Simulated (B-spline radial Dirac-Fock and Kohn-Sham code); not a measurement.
## Magnetic form factor of the 6d shell of U

System: the free uranium atom, 1s2 2s2 2p6 3s2 3p6 3d10 4s2 4p6 4d10 4f14 5s2 5p6 5d10 5f3 6s2 6p6 6d1 7s2.

Input file task.json (cfg lists n, l and occupation; rrms is the nuclear radius in fm):

```json
{"items": [{
  "Z": 92,
  "q": 0,
  "cfg": [[1, 0, 2], [2, 0, 2], [2, 1, 6], [3, 0, 2], [3, 1, 6], [3, 2, 10], [4, 0, 2], [4, 1, 6], [4, 2, 10], [4, 3, 14], [5, 0, 2], [5, 1, 6], [5, 2, 10], [5, 3, 3], [6, 0, 2], [6, 1, 6], [6, 2, 1], [7, 0, 2]],
  "A": 238,
  "rrms": 5.8571,
  "do": ["scatter"],
  "s": [0.0, 0.05, 0.1, 0.15, 0.2, 0.25, 0.3, 0.35, 0.4, 0.45, 0.5, 0.6, 0.7, 0.8, 0.9, 1.0, 1.1, 1.2, 1.4, 1.6, 1.8, 2.0, 2.5, 3.0, 3.5, 4.0, 5.0, 6.0],
  "pz": [0, 0.1, 0.2, 0.3, 0.4, 0.5, 0.6, 0.8, 1.0, 1.2, 1.4, 1.6, 1.8, 2.0, 2.5, 3.0, 4.0, 5.0, 7.0, 10.0, 15.0, 20.0, 30.0, 40.0, 60.0, 100.0],
  "hv_scatter": [1000, 2000, 5000, 8047.8, 10000, 17479.3, 20000, 30000, 50000, 100000, 200000, 500000, 1000000]
}]}
```

Launch: `python xray_run.py task.json out`

Method: configuration-average Dirac-Fock orbitals. Computed with a radial finite-basis atomic code. ⟨j_K⟩ is the integral of the 6d radial density with the spherical Bessel function j_K(4πsr), s = sin θ/λ.

```csv
s (Å⁻¹),⟨j0⟩,⟨j2⟩,⟨j4⟩
0,1.0000,0.0000,0.0000
0.05,0.7976,0.0766,0.0031
0.1,0.4146,0.1884,0.0293
0.15,0.1336,0.2155,0.0719
0.2,0.0032,0.1740,0.1016
0.25,-0.0329,0.1131,0.1082
0.3,-0.0278,0.0607,0.0973
0.35,-0.0115,0.0251,0.0779
0.4,0.0030,0.0049,0.0568
0.45,0.0120,-0.0040,0.0378
0.5,0.0155,-0.0059,0.0227
0.6,0.0127,-0.0009,0.0047
0.7,0.0057,0.0051,-0.0013
0.8,0.0005,0.0076,-0.0011
0.9,-0.0018,0.0072,0.0011
1,-0.0019,0.0053,0.0032
1.1,-0.0008,0.0031,0.0044
1.2,0.0004,0.0012,0.0046
1.4,0.0021,-0.0005,0.0033
1.6,0.0022,-0.0004,0.0014
```

Radial moments of the shell: ⟨r²⟩ = 12.46, ⟨r⁴⟩ = 296.2, ⟨r⁶⟩ = 12360 in powers of bohr.
